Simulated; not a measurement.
PBE-D3(BJ) against CCSD(T) for [CdH3]−, multiplicity 1. Each level is taken at its own relaxed geometries (where no basis is named, def2-TZVPD with def2 ECPs; no orbitals frozen; DFT functionals carry a dispersion term only where D3 is named).

The structure compared is the lowest at CCSD(T) among those that both levels reach and that pass the checks made (modes over 15 cm⁻¹, clear bonding, no singlet with degenerate open orbitals and, where defined, T1 under 0.022 for singlets or 0.03 for open shells and <S²> within 0.1 of the pure value). Its geometry at PBE-D3(BJ):

```xyz
4

Cd     0.0000     0.0000     0.0000
H      1.8026     0.0000     0.0000
H     -0.9013     1.5611     0.0000
H     -0.9013    -1.5611     0.0000
```
Charge -1, spin multiplicity 1.

| quantity | PBE-D3(BJ) | B3LYP (VWN5)-D3(BJ) | MP2 | CCSD(T) |
|---|---|---|---|---|
| mean Cd–H bond (Å) | 1.803 | 1.807 | 1.760 | ___ |
| highest mode (cm⁻¹) | 1432 | 1448 | 1538 | ___ |
| harmonic zero-point energy (kcal/mol) | 8.10 | 8.20 | 8.69 | ___ |

Question: Estimate the withheld CCSD(T) values from the levels shown.

Answer: 
- mean Cd–H bond (Å), CCSD(T): 1.789
- highest mode (cm⁻¹), CCSD(T): 1462
- harmonic zero-point energy (kcal/mol), CCSD(T): 8.28

PBE-D3(BJ) − CCSD(T): mean Cd–H bond (Å) +0.013; highest mode (cm⁻¹) -30; harmonic zero-point energy (kcal/mol) -0.18.

The ab initio and DFT runs are restricted. Only some starts were tried; other isomers or loose complexes may lie lower. Modes are matched by rank, not by symmetry. 

CCSD(T) is a level with limits of its own, so these are differences from it and not errors. Differences are taken before rounding.
Like structures have the same bonds, angles within 12° and torsions within 30°; open shells and d-metal species must also agree within 0.045 Å and 12 % in the top mode, and such a diatomic may not be both longer by over 0.015 Å and stiffer by over 3 % at one level, to screen out the grossest mismatches of electronic state.
CCSD(T): Frozen orbitals beyond the core potentials: 0.
Bonds are judged by distance (1.2 times the sum of covalent radii, 1.32 for bridging hydrogen, 1.5 where pieces are held stiffly; atoms across a flat four-ring of two O, N, S or halogen bridges, and doubly bridged s-block atoms, are not joined).
